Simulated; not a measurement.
C$_{6}$H$_{6}$, triplet (typed; the unrestricted solution is spin-contaminated), at a GFN2-xTB geometry (a higher spin typed on purpose: for a closed-shell molecule this is an excited state); HF/3-21G.

This input is right and runs as meant.

Here is a job for the program.
Input:
```yaml
crystal:
  periodic: [false, false, false]
  atoms:
    - {symbol: C, position_ang: [-0.84506378, 1.12846096, 0.22175988]}
    - {symbol: C, position_ang: [-1.39443514, -0.06865515, -0.09830087]}
    - {symbol: C, position_ang: [-0.57097837, -1.20700359, -0.30573960]}
    - {symbol: C, position_ang: [0.82993445, -1.12351932, -0.08797213]}
    - {symbol: C, position_ang: [1.40682046, 0.06054851, 0.23221639]}
    - {symbol: C, position_ang: [0.60278941, 1.27193957, 0.08684995]}
    - {symbol: H, position_ang: [-1.44888616, 1.98096673, 0.49236662]}
    - {symbol: H, position_ang: [-2.46819299, -0.19836118, -0.08793953]}
    - {symbol: H, position_ang: [-1.03058254, -2.17716369, -0.40813274]}
    - {symbol: H, position_ang: [1.40885967, -2.03697827, -0.06993663]}
    - {symbol: H, position_ang: [2.44694749, 0.13344312, 0.51045673]}
    - {symbol: H, position_ang: [0.91745239, 1.92746746, -0.72969618]}
basis:
  gaussian:
    orbitals: 3-21G.json
hamiltonian:
  xc: hf
magnetization: {spin_polarized: true, initial_magnetization: 2}
```
The basis file holds 3-21G in the JSON format of the Basis Set Exchange.

It converges to -229.30842 Eh.

Edit:
```diff
-    - {symbol: H, position_ang: [2.44694749, 0.13344312, 0.51045673]}
+    - {symbol: H, position_ang: [1.71885857, 0.08241689, 0.31568849]}
```

### Question
What does the program do after this edit?

### Answer
Two atoms were placed far too close. The run ends without an error, but with the wrong result: -226.30977 Eh against -229.30842 Eh for the correct input (3.00 Eh). Signs: <S^2> 2.43 in place of 2.38.

Edit:
Input:
```diff
   atoms:
-    - {symbol: C, position_ang: [-0.84506378, 1.12846096, 0.22175988]}
-    - {symbol: C, position_ang: [-1.39443514, -0.06865515, -0.09830087]}
-    - {symbol: C, position_ang: [-0.57097837, -1.20700359, -0.30573960]}
-    - {symbol: C, position_ang: [0.82993445, -1.12351932, -0.08797213]}
-    - {symbol: C, position_ang: [1.40682046, 0.06054851, 0.23221639]}
-    - {symbol: C, position_ang: [0.60278941, 1.27193957, 0.08684995]}
-    - {symbol: H, position_ang: [-1.44888616, 1.98096673, 0.49236662]}
-    - {symbol: H, position_ang: [-2.46819299, -0.19836118, -0.08793953]}
-    - {symbol: H, position_ang: [-1.03058254, -2.17716369, -0.40813274]}
-    - {symbol: H, position_ang: [1.40885967, -2.03697827, -0.06993663]}
-    - {symbol: H, position_ang: [2.44694749, 0.13344312, 0.51045673]}
-    - {symbol: H, position_ang: [0.91745239, 1.92746746, -0.72969618]}
+    - {symbol: C, position_ang: [-1.59693910, 2.13248216, 0.41906544]}
+    - {symbol: C, position_ang: [-2.63510051, -0.12973943, -0.18576172]}
+    - {symbol: C, position_ang: [-1.07899274, -2.28090622, -0.57776411]}
+    - {symbol: C, position_ang: [1.56834881, -2.12314381, -0.16624323]}
+    - {symbol: C, position_ang: [2.65850538, 0.11442010, 0.43882538]}
+    - {symbol: C, position_ang: [1.13910690, 2.40361743, 0.16412262]}
+    - {symbol: H, position_ang: [-2.73799803, 3.74348458, 0.93043806]}
+    - {symbol: H, position_ang: [-4.66420877, -0.37484830, -0.16618163]}
+    - {symbol: H, position_ang: [-1.94751875, -4.11424310, -0.77125910]}
+    - {symbol: H, position_ang: [2.66235892, -3.84933105, -0.13216108]}
+    - {symbol: H, position_ang: [4.62406060, 0.25217095, 0.96462342]}
+    - {symbol: H, position_ang: [1.73373375, 3.64238561, -1.37892593]}
 basis:
```

### Question
What happens when this is run?

### Answer
Coordinates in bohr were typed under position_ang. The run ends without an error, but with the wrong result: -227.90249 Eh against -229.30842 Eh for the correct input (882.2 kcal/mol). Signs: <S^2> 9.16 in place of 2.38.

Edit:
```diff
   xc: hf
+total_charge: 1
 magnetization: {spin_polarized: true, initial_magnetization: 2}
```

### Question
Predict the outcome of the edited job.

### Answer
The charge was typed as 1. The program stops before any SCF cycle: `Error: a molecule whose nuclei and cores have a total charge of 42 cannot have a net charge of 1 together with 2 unpaired electrons`.

Edit:
```diff
 crystal:
-  periodic: [false, false, false]
+  periodic: [true, true, true]
   atoms:
```

### Question
What happens when this is run?

### Answer
periodic was left true beside a Gaussian basis. The program stops before any SCF cycle: `Error: YAML parse error: error: line 2 column 3: crystal: missing field 'lattice' (a structure is typed as 'lattice' and 'atoms', a molecule's as 'atoms' in Å alone, or read from a run's directory, 'checkpoint')`.
